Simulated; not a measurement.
`C[CH]([AlH2])[SiH2]F` + HBr → `[AlH2][Br]` + `CC[SiH2]F` at 700 K and 1 bar (ligand exchange at the Al–C bond).

Isolated molecules relaxed with PBE0-D4/def2-TZVP; ΔE leaves out vibrations. CCSD(T)/CBS is the MP2 limit (def2-TZVPP, def2-QZVPP) plus CCSD(T) − MP2 in def2-TZVPP, frozen cores. This one scheme is used for every species. For Br outer-core shells are correlated without core-valence functions, which leaves a few kJ/mol of doubt a bond. Scalar relativity is left out up to krypton. Each species was taken in one conformer, which may not be the lowest. Close contacts that the SMILES don't draw, and that count in the energies: F···Al 2.07 Å in `C[CH]([AlH2])[SiH2]F`.

```
               species  CCSD(T)/CBS energy (Eh)  H − E (kJ/mol)  S (J/(mol·K))
`C[CH]([AlH2])[SiH2]F`               -711.86618           327.3          505.6
                   HBr              -2573.91920            36.5          223.7
          `[AlH2][Br]`              -2816.58301            73.6          316.3
           `CC[SiH2]F`               -469.26003           295.3          427.7
```

H − E and S are ideal-gas, rigid-rotor, harmonic terms from PBE0-D4/def2-TZVP, for one conformer and one mirror image of each species. 1 Eh = 2625.50 kJ/mol, R = 8.31446 J/(mol·K).

Q: By hand: ΔE, ΔH, ΔS and ΔG.

A: ΔE = (-2816.58301) + (-469.26003) − (-711.86618) − (-2573.91920) = -0.05766 Eh = -151.4 kJ/mol. Δ(H − E) = 73.6 + 295.3 − 327.3 − 36.5 = 5.1, so ΔH = -146.3 kJ/mol. ΔS = 316.3 + 427.7 − 505.6 − 223.7 = 14.7 J/(mol·K). ΔG = -146.3 − 700 × (14.7)/1000 = -156.6 kJ/mol.

Q: By hand: the equilibrium constant, and the temperature at which ΔG would vanish if ΔH and ΔS stayed fixed.

A: log₁₀ K = −ΔG/(RT ln 10) = 11.7. ΔH and −TΔS have one sign here, so there is no such temperature.

The number of gas molecules stays the same, so ΔS is small and ΔH decides. A doubt of 5 kJ/mol in ΔE shifts log₁₀ K by 0.4 here. Other conformers and mirror images would add mixing entropy, several J/(mol·K) or more a flexible species. These are equilibria of isolated gas molecules and say nothing of rates. Largest T1 diagnostic: 0.011 (customary marks: 0.02 for closed shells, 0.045 for open ones).

Wall times of runs on species here (2 to 13 atoms): PBE0-D4/def2-TZVPP single point (4 runs), 0.5 to 3 s each on 2 to 4 threads; CCSD(T)/def2-TZVPP single point (4 runs), 0.89 s to 2.5 min each on 2 to 4 threads, plus one NVIDIA H100 GPU for one of the runs; PBE0-D4/def2-TZVP relaxation (4 runs), 2.5 to 25 s each on 2 to 4 threads, plus one NVIDIA H100 GPU for one of the runs; PBE0-D4/def2-TZVP vibrational analysis (4 runs), 3.5 s to 2.7 min each on 2 to 4 threads, plus one NVIDIA H100 GPU for one of the runs. The processor was AMD EPYC 7R13 (where recorded). Some hosts and some GPUs were shared, and the program was a development build.
